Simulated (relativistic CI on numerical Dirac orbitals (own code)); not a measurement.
# Slater and spin-orbit integrals, No LXII

These numbers are calculated, not measured: Dirac-Coulomb-Breit CI, KLI orbitals optimised for each configuration, QED by a radiative potential, unscaled Slater integrals (own radial code, finite nucleus).

Slater integrals F^k, G^k are unscaled and averaged over j, outside the closed core [Ar] 3d10; ζ comes from projecting the Hamiltonian with its Breit term on Σ l·s of the shell.

- 4s²4p⁶4d⁵: F^2(4d,4d) = 371320, F^4(4d,4d) = 252960, ζ(4d) = 316010 cm⁻¹; <r>(4d) = 0.2673, <r^2>(4d) = 0.08193 (bohr units).
- 4s²4p⁶4d⁴4f: F^2(4d,4d) = 371140, F^4(4d,4d) = 252830, ζ(4d) = 315720, F^2(4d,4f) = 376220, F^4(4d,4f) = 243360, G^1(4d,4f) = 359430, G^3(4d,4f) = 255580, G^5(4d,4f) = 190180, ζ(4f) = 69180 cm⁻¹; <r>(4d) = 0.2675, <r^2>(4d) = 0.08203, <r>(4f) = 0.2443, <r^2>(4f) = 0.06726 (bohr units).
- 4s²4p⁵4d⁶: ζ(4p) = 2.7787e+06, F^2(4d,4d) = 371270, F^4(4d,4d) = 252920, F^2(4p,4d) = 370550, G^1(4p,4d) = 453980, G^3(4p,4d) = 291150, ζ(4d) = 315340 cm⁻¹; <r>(4p) = 0.266, <r^2>(4p) = 0.08064, <r>(4d) = 0.2674, <r^2>(4d) = 0.08195 (bohr units).

Task: Give the Racah parameters of the d shell in 4s²4p⁶4d⁵.

Result: B = F²/49 − 5F⁴/441 = 4710 cm⁻¹ and C = 35F⁴/441 = 20076 cm⁻¹.

Averages of the first 9 configurations, taken without configuration mixing, which lowers the lowest level and can move excited configurations by several eV; other configurations of the list can lie among them:

```json
{"Configuration": "4s²4p⁶4d⁵", "Parity": "even", "States": "252", "Average energy above the lowest level (eV)": "199.2"}
{"Configuration": "4s²4p⁶4d⁴4f", "Parity": "odd", "States": "2940", "Average energy above the lowest level (eV)": "583.7"}
{"Configuration": "4s²4p⁵4d⁶", "Parity": "odd", "States": "1260", "Average energy above the lowest level (eV)": "721.8"}
{"Configuration": "4s4p⁶4d⁵4f", "Parity": "odd", "States": "7056", "Average energy above the lowest level (eV)": "1651.8"}
{"Configuration": "4p⁶4d⁷", "Parity": "even", "States": "120", "Average energy above the lowest level (eV)": "2349.9"}
{"Configuration": "4p⁵4d⁸", "Parity": "odd", "States": "270", "Average energy above the lowest level (eV)": "2867.8"}
{"Configuration": "4s²4p⁶4d³5s²", "Parity": "even", "States": "120", "Average energy above the lowest level (eV)": "2510.1"}
{"Configuration": "4s²4p⁶4d²4f5s²", "Parity": "odd", "States": "630", "Average energy above the lowest level (eV)": "2892.5"}
{"Configuration": "4s4p⁶4d³4f5s²", "Parity": "odd", "States": "3360", "Average energy above the lowest level (eV)": "3962.8"}
```

Time and hardware: the calculation behind this took 1.6 s on one thread of AMD EPYC 7R43 (Zen 3). The host was shared with other jobs.
